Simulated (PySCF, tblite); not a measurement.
Parent: `[CH3:1][O:2][CH2:3][C:4]([CH3:5])([CH3:6])[C:7](=[O:8])[F:9]` with C1–O2–C3–C4 179°, O2–C3–C4–C5 -62°, C3–C4–C7–O8 -125°, C6H11FO2.

Structures optimised with GFN2-xTB, isolated species. One conformer each, not checked by frequencies here.

```tsv
coordinate of the parent	value
C1–O2	1.403 Å
O2–C3	1.406 Å
C3–C4	1.542 Å
C4–C5	1.536 Å
C4–C6	1.528 Å
C4–C7	1.503 Å
C7=O8	1.179 Å
C7–F9	1.371 Å
C1–O2–C3	112.7°
O2–C3–C4	108.8°
C3–C4–C5	109.5°
C3–C4–C6	110.3°
C3–C4–C7	108.7°
C5–C4–C6	110.9°
C5–C4–C7	108.3°
C6–C4–C7	109.1°
C4–C7–O8	130.2°
C4–C7–F9	111.4°
O8–C7–F9	118.4°
```

**Question.** How does the shared frame change in `[CH3:1][O:2][CH2:3][C:4]([CH3:5])([CH3:6])[C:7](=[O:8])[Cl:9]` with C1–O2–C3–C4 180°, O2–C3–C4–C5 61°, C3–C4–C7–O8 0°, C6H11ClO2? Atoms pair as C1 = C1, O2 = O2, C3 = C3, C4 = C4, C5 = C5, C6 = C6, C7 = C7, O8 = O8 (parent first).

**Answer.** 
| parent | relative | value in the relative | change |
| --- | --- | --- | --- |
| C1–O2 | C1–O2 | 1.403 Å | 0.000 |
| O2–C3 | O2–C3 | 1.407 Å | +0.001 |
| C3–C4 | C3–C4 | 1.539 Å | -0.003 |
| C4–C5 | C4–C5 | 1.533 Å | -0.003 |
| C4–C6 | C4–C6 | 1.533 Å | +0.005 |
| C4–C7 | C4–C7 | 1.505 Å | +0.002 |
| C7=O8 | C7=O8 | 1.186 Å | +0.007 |
| C1–O2–C3 | C1–O2–C3 | 112.8° | +0.1 |
| O2–C3–C4 | O2–C3–C4 | 109.0° | +0.2 |
| C3–C4–C5 | C3–C4–C5 | 109.8° | +0.3 |
| C3–C4–C6 | C3–C4–C6 | 109.8° | -0.5 |
| C3–C4–C7 | C3–C4–C7 | 107.5° | -1.2 |
| C5–C4–C6 | C5–C4–C6 | 110.3° | -0.6 |
| C5–C4–C7 | C5–C4–C7 | 109.7° | +1.4 |
| C6–C4–C7 | C6–C4–C7 | 109.7° | +0.6 |
| C4–C7–O8 | C4–C7–O8 | 128.0° | -2.2 |

Of the parent's bonds, C7–O8 changes most (+0.007 Å). Bonds of the relative outside the shared frame: C7–Cl9 1.767 Å. Point group C1 → Cs.

**Question.** How does the shared frame change in `[CH3:1][CH:2]([CH3:3])[CH2:4][C:5]([CH3:6])([CH3:7])[C:8](=[O:9])[F:10]` with C1–C2–C4–C5 -176°, C2–C4–C5–C6 174°, C4–C5–C8–O9 138°, C8H15FO? Atoms pair as C3 = C4, C4 = C5, C5 = C6, C6 = C7, C7 = C8, O8 = O9, F9 = F10 (parent first).

**Answer.** 
| parent | relative | value in the relative | change |
| --- | --- | --- | --- |
| C3–C4 | C4–C5 | 1.541 Å | -0.001 |
| C4–C5 | C5–C6 | 1.542 Å | +0.006 |
| C4–C6 | C5–C7 | 1.529 Å | +0.001 |
| C4–C7 | C5–C8 | 1.502 Å | -0.001 |
| C7=O8 | C8=O9 | 1.181 Å | +0.002 |
| C7–F9 | C8–F10 | 1.370 Å | -0.001 |
| C3–C4–C5 | C4–C5–C6 | 108.4° | -1.1 |
| C3–C4–C6 | C4–C5–C7 | 112.7° | +2.4 |
| C3–C4–C7 | C4–C5–C8 | 112.2° | +3.5 |
| C5–C4–C6 | C6–C5–C7 | 109.5° | -1.4 |
| C5–C4–C7 | C6–C5–C8 | 104.6° | -3.7 |
| C6–C4–C7 | C7–C5–C8 | 109.1° | 0.0 |
| C4–C7–O8 | C5–C8–O9 | 130.0° | -0.2 |
| C4–C7–F9 | C5–C8–F10 | 111.5° | +0.1 |
| O8–C7–F9 | O9–C8–F10 | 118.3° | -0.1 |

Of the parent's bonds, C4–C5 changes most (+0.006 Å). Bonds of the relative outside the shared frame: C1–C2 1.529, C2–C3 1.526, C2–C4 1.533 Å. Point group C1 → C1.

**Question.** How does the shared frame change in `[CH3:1][C:2]([CH3:3])([CH2:4][C:5]([F:6])([F:7])[F:8])[C:9](=[O:10])[F:11]` with C1–C2–C4–C5 170°, C1–C2–C9–O10 94°, C6H8F4O? Atoms pair as C3 = C4, C4 = C2, C5 = C3, C6 = C1, C7 = C9, O8 = O10, F9 = F11 (parent first).

**Answer.** 
| parent | relative | value in the relative | change |
| --- | --- | --- | --- |
| C3–C4 | C4–C2 | 1.539 Å | -0.003 |
| C4–C5 | C2–C3 | 1.530 Å | -0.006 |
| C4–C6 | C2–C1 | 1.540 Å | +0.012 |
| C4–C7 | C2–C9 | 1.513 Å | +0.010 |
| C7=O8 | C9=O10 | 1.179 Å | 0.000 |
| C7–F9 | C9–F11 | 1.358 Å | -0.013 |
| C3–C4–C5 | C4–C2–C3 | 112.6° | +3.1 |
| C3–C4–C6 | C4–C2–C1 | 108.8° | -1.5 |
| C3–C4–C7 | C4–C2–C9 | 108.6° | -0.1 |
| C5–C4–C6 | C3–C2–C1 | 109.9° | -1.0 |
| C5–C4–C7 | C3–C2–C9 | 111.5° | +3.2 |
| C6–C4–C7 | C1–C2–C9 | 105.1° | -4.0 |
| C4–C7–O8 | C2–C9–O10 | 128.9° | -1.3 |
| C4–C7–F9 | C2–C9–F11 | 111.4° | 0.0 |
| O8–C7–F9 | O10–C9–F11 | 119.5° | +1.1 |

Of the parent's bonds, C4–C6 and C7–F9 change most and about equally (-0.013 to +0.012 Å). Bonds of the relative outside the shared frame: C4–C5 1.520, C5–F6 1.344, C5–F7 1.339, C5–F8 1.341 Å. Point group C1 → C1.

**Question.** How does the shared frame change in `[CH3:1][C:2]([CH3:3])([CH3:4])[C:5](=[O:6])[F:7]`, C5H9FO? Atoms pair as C3 = C4, C4 = C2, C5 = C3, C6 = C1, C7 = C5, O8 = O6, F9 = F7 (parent first).

**Answer.** 
```csv
parent,relative,value in the relative,change
C3–C4,C4–C2,1.535 Å,-0.007
C4–C5,C2–C3,1.535 Å,-0.001
C4–C6,C2–C1,1.528 Å,0.000
C4–C7,C2–C5,1.504 Å,+0.001
C7=O8,C5=O6,1.179 Å,0.000
C7–F9,C5–F7,1.370 Å,-0.001
C3–C4–C5,C4–C2–C3,110.1°,+0.6
C3–C4–C6,C4–C2–C1,110.7°,+0.4
C3–C4–C7,C4–C2–C5,108.3°,-0.4
C5–C4–C6,C3–C2–C1,110.7°,-0.2
C5–C4–C7,C3–C2–C5,108.2°,-0.1
C6–C4–C7,C1–C2–C5,108.8°,-0.3
C4–C7–O8,C2–C5–O6,130.3°,+0.1
C4–C7–F9,C2–C5–F7,111.3°,-0.1
O8–C7–F9,O6–C5–F7,118.5°,+0.1
```

Of the parent's bonds, C3–C4 changes most (-0.007 Å). Point group C1 → Cs.

All values are computed, not measured.
